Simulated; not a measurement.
Values are calculated unless marked as measured or tabulated.
Species: Og. Configuration: [Rn] 5f14 6d10 7s2 7p6 (a chosen configuration; the ground configuration is not known). Code: a radial shooting solver on a logarithmic mesh with Libxc functionals. Model: scalar-relativistic Kohn-Sham, r2SCAN, spin-polarised, spherical densities, finite nucleus; meta-GGA in the generalised Kohn-Sham scheme; Fermi nuclear charge, rms radius 6.14 fm (estimated from 0.836 A^(1/3) + 0.57 fm).

Unscreened Slater integrals over Kohn-Sham orbitals (hartree). They are taken over the spin-up orbitals.

integral      value
F0(7p,7p)   0.33646
F2(7p,7p)   0.18201
F0(7p,7s)   0.38984
G1(7p,7s)   0.18410
F0(7p,6d)   0.41288
F2(7p,6d)   0.14057
G1(7p,6d)  0.053367
G3(7p,6d)  0.045140
F0(7p,6p)   0.42492
F2(7p,6p)   0.10701
G0(7p,6p)  0.015965
G2(7p,6p)  0.022507
F0(7s,7s)   0.49929
F0(7s,6d)   0.56394
G2(7s,6d)   0.18192
F0(7s,6p)   0.59695
G1(7s,6p)  0.079052
F0(6d,6d)   0.69248
F2(6d,6d)   0.37374
F4(6d,6d)   0.25457
F0(6d,6p)   0.77077
F2(6d,6p)   0.39440
G1(6d,6p)   0.45471
G3(6d,6p)   0.28950
F0(6p,6p)   0.89569
F2(6p,6p)   0.49188

The calculation behind this took 0.45 s of wall time on one thread (processor not recorded).
